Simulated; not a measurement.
The numbers below are computed, except where a source is named.
All-electron atom: U IV in [Rn] 5f3. Level of theory: scalar-relativistic Kohn-Sham, revPBE, spin-unpolarised, spherical densities, point nucleus (a radial shooting solver on a logarithmic mesh with Libxc functionals).

Local quantities along the radius. ELF = 1/(1 + alpha^2) is the electron localisation function; alpha = (tau - tau_W)/tau_unif compares the Pauli kinetic energy density with that of the uniform gas. tau is taken from the large components.

| r (bohr) | ELF | alpha |
|---|---|---|
| 0.0006393 | 1.000 | 0.01747 |
| 0.0008733 | 1.000 | 0.01954 |
| 0.001193 | 0.999 | 0.02255 |
| 0.00163 | 0.999 | 0.02712 |
| 0.002227 | 0.999 | 0.03440 |
| 0.003042 | 0.998 | 0.04680 |
| 0.004156 | 0.995 | 0.06969 |
| 0.005678 | 0.987 | 0.1163 |
| 0.007757 | 0.953 | 0.2224 |
| 0.0106 | 0.812 | 0.4804 |
| 0.01448 | 0.492 | 1.017 |
| 0.01978 | 0.335 | 1.409 |
| 0.02702 | 0.510 | 0.9801 |
| 0.03691 | 0.729 | 0.6099 |
| 0.05043 | 0.668 | 0.7049 |
| 0.06889 | 0.374 | 1.294 |
| 0.09412 | 0.497 | 1.007 |
| 0.1286 | 0.706 | 0.6455 |
| 0.1757 | 0.400 | 1.224 |
| 0.24 | 0.453 | 1.100 |
| 0.3278 | 0.717 | 0.6286 |
| 0.4515 | 0.409 | 1.202 |
| 0.6168 | 0.459 | 1.085 |
| 0.8427 | 0.618 | 0.7865 |
| 1.151 | 0.373 | 1.297 |
| 1.573 | 0.561 | 0.8843 |
| 2.149 | 0.583 | 0.8452 |
| 2.935 | 0.164 | 2.258 |
| 4.01 | 0.004 | 15.03 |
| 5.478 | 0.000 | 226.8 |

On this mesh the ELF has minima near r = 0.020, 0.081, 0.21, 0.53, 1.2 bohr, which separate the shells, and maxima near 0.043 (0.74), 0.13 (0.71), 0.33 (0.72), 0.72 (0.63), 1.8 (0.63).

The calculation behind this took 0.2 s of wall time on one thread of Arm Neoverse V2. The host was shared, so the time is rough.
